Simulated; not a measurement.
A set of 12 reactions (ligand exchange), with CCSD(T)/CBS values in kJ/mol:

| reaction | ΔE |
| --- | --- |
| `N[Si](F)(F)Cl` + HCl → `N[Si](F)(Cl)Cl` + H–F | 49.8 |
| `C=[C]([SiH3])[InH2]` + `C[S][AlH][OH]` → `C[S][AlH][O][InH2]` + `C=C[SiH3]` | -64.3 |
| `Cl[Si]Cl` + `CNC` → `CN(C)[Si]Cl` + HCl | 1.5 |
| `[SiH3][CH2][AlH][SiH2]Cl` + `CCO` → `CCO[SiH2]Cl` + `[AlH2][CH2][SiH3]` | -106.1 |
| `N=C(N)[Se][SiH3]` + `NC(N)(F)F` → `NC(F)(F)N[SiH3]` + `N=C(N)[SeH]` | 18.9 |
| `[OH][Al]([OH])[O][SiH3]` + HCl → `[OH][Al]([OH])[Cl]` + `O[SiH3]` | -1.9 |
| `C[O][Al]([OH])[Br]` + H–F → `C[O][Al]([OH])[F]` + HBr | -16.2 |
| `CS[SiH2][SiH2]S` + `BO` → `BO[SiH2]SC` + `[SiH3]S` | -82.8 |
| `PB1C[SiH2]1` + H₂S → `PS` + `B1C[SiH2]1` | 27.1 |
| `CC(C)BCl` + `[CH3][Al]([CH3])[OH]` → `[CH3][Al]([CH3])[O]BCl` + `CCC` | -161.5 |
| `C=C=N[SiH2]Cl` + H–F → `F[SiH2]Cl` + `C=C=N` | -66.3 |
| `[NH2][Al]([OH])[SiH2]Cl` + NH₃ → `[NH2][Al]([NH2])[OH]` + `[SiH3]Cl` | -74.4 |

Program: an electronic-structure code. Geometries: PBE0-D4/def2-TZVP. ΔE: electronic, gas phase. CCSD(T)/CBS is the MP2 limit (def2-TZVPP, def2-QZVPP) plus CCSD(T) − MP2 in def2-TZVPP, frozen cores. This one scheme is used for every species. DFT in def2-TZVPP. B3LYP here is the variant with VWN-RPA as its local correlation; programs differ in this. Elements past krypton have def2 core potentials. For Br, In, Se outer-core shells are correlated without core-valence functions, which leaves a few kJ/mol of doubt a bond. Scalar relativity is left out up to krypton. One conformer a species, not always the lowest. Close contacts that the SMILES don't draw, and that count in the energies: Cl···Al 2.50 Å in `[SiH3][CH2][AlH][SiH2]Cl`; Cl···Al 2.55 Å in `[CH3][Al]([CH3])[O]BCl`.

(1) Give the mean, mean absolute and largest difference (level minus CCSD(T)/CBS, kJ/mol) for: PBE-D4, PBE0-D4, ωB97X-V, ωB97M-V, PBE, PBE0, B3LYP, MP2/def2-TZVPP, CCSD/def2-TZVPP, CCSD(T)/def2-TZVPP, MP2/def2-QZVPP, SCS-MP2/def2-QZVPP, HF/CBS(def2), CCSD/CBS(def2). (An estimate is asked.)

The largest T1 diagnostic in the set is 0.017, for `PB1C[SiH2]1` (customary mark 0.02).

CCSD(T)/CBS is a level of theory with its own doubt, and the functionals carry their triple-zeta basis error, so these figures describe this set and don't rank the functionals.

## Answers

(1) The program gave:
```csv
level,mean,mean absolute,largest
PBE-D4,7.5,10.1,29.8
PBE0-D4,6.1,8.4,20.3
ωB97X-V,-0.7,2.6,-5.8
ωB97M-V,-1.3,3.4,6.9
PBE,6.1,9.2,25.6
PBE0,4.6,6.7,16.2
B3LYP,-2.7,6.7,14.3
MP2/def2-TZVPP,-1.1,3.8,-7.6
CCSD/def2-TZVPP,-1.3,4.4,-8.4
CCSD(T)/def2-TZVPP,-0.1,2.7,5.2
MP2/def2-QZVPP,-1.5,3.7,-8.4
SCS-MP2/def2-QZVPP,-4.1,4.8,-15.1
HF/CBS(def2),-10.0,17.3,-45.9
CCSD/CBS(def2),-1.2,2.8,-6.3
```

Wall-clock times of runs on species here (2 to 13 atoms): PBE-D4/def2-TZVPP single point (44 runs), 0.2 to 11 s each on 2 to 4 threads, plus one NVIDIA H100 GPU for one of the runs; wB97X-V/def2-TZVPP single point (44 runs), 0.4 to 51 s each on 2 to 4 threads, plus one NVIDIA H100 GPU for one of the runs; PBE0-D4/def2-TZVP relaxation (44 runs), 0.6 s to 3.5 min each on 2 to 4 threads, plus one NVIDIA H100 GPU for 2 of the runs; PBE0-D4/def2-TZVP vibrational analysis (34 runs), 1.2 s to 5.1 min each on 2 to 4 threads. They ran on various AMD EPYC, Arm Neoverse and Intel Xeon processors (where recorded). Some hosts and some GPUs were shared, so the times are rough. The program was a development build.
